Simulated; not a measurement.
The numbers below are computed, except where a source is named.
Question: Isoelectronic series with 7 electrons, each ion in its NIST ground configuration. Code: a radial shooting solver on a logarithmic mesh with Libxc functionals. Model: scalar-relativistic Kohn-Sham, r2SCAN, spin-polarised, spherical densities, finite nucleus; open shells are filled with parallel spins first (spin-orbit coupling, left out, can overturn this in heavy ions); meta-GGA in the generalised Kohn-Sham scheme; Fermi nuclear charge, rms radius of each element as measured or else 0.836 A^(1/3) + 0.57 fm. Total energies (hartree) and orbital eigenvalues (hartree) (* marks an orbital that is empty in some or all of the ions):

ion    configuration  E (hartree)   2p down*      2p up    2s down      2s up    1s down
N       [He] 2s2 2p3    -54.61627   -0.11558   -0.32672   -0.55926   -0.78574  -14.21984
P8+     [He] 2s2 2p3   -306.41503  -12.07839  -12.89825  -13.80902  -14.49723  -86.53316
V16+    [He] 2s2 2p3   -769.68435  -40.22272  -41.64673  -43.41793  -44.55542  -224.0224
Ga24+   [He] 2s2 2p3  -1449.08200  -84.64902  -86.67955  -89.75172  -91.34557  -428.1091
Ag40+   [He] 2s2 2p3  -3487.67108  -223.5093  -226.7647  -235.6356  -238.1849  -1046.288
Cs48+   [He] 2s2 2p3   -4870.1237  -318.7819  -322.6578  -337.5171  -340.5753  -1468.050
Lu64+   [He] 2s2 2p3   -8450.2047  -563.9039  -569.0421  -608.3588  -612.5250  -2566.648
Au72+   [He] 2s2 2p3  -10701.4559  -715.2549  -721.0372  -783.0359  -787.8159  -3261.685
Fr80+   [He] 2s2 2p3  -13310.8517  -887.0152  -893.4524  -989.4633  -994.9089  -4071.229
Am88+   [He] 2s2 2p3  -16334.4448  -1080.276  -1087.382  -1233.983  -1240.157  -5014.683
Lr96+   [He] 2s2 2p3  -19852.4942  -1296.287  -1304.083  -1525.887  -1532.867  -6120.064

Estimate the row of Eu56+ ([He] 2s2 2p3).

Answer: E (hartree) -6516.6307; 2p down* -432.0168; 2p up -436.5199; 2s down -460.9496; 2s up -464.5445; 1s down -1972.248.

Run times: 12 timed runs behind this took 0.09 to 0.15 s of wall time each (median 0.1 s), on one thread (processor not recorded).
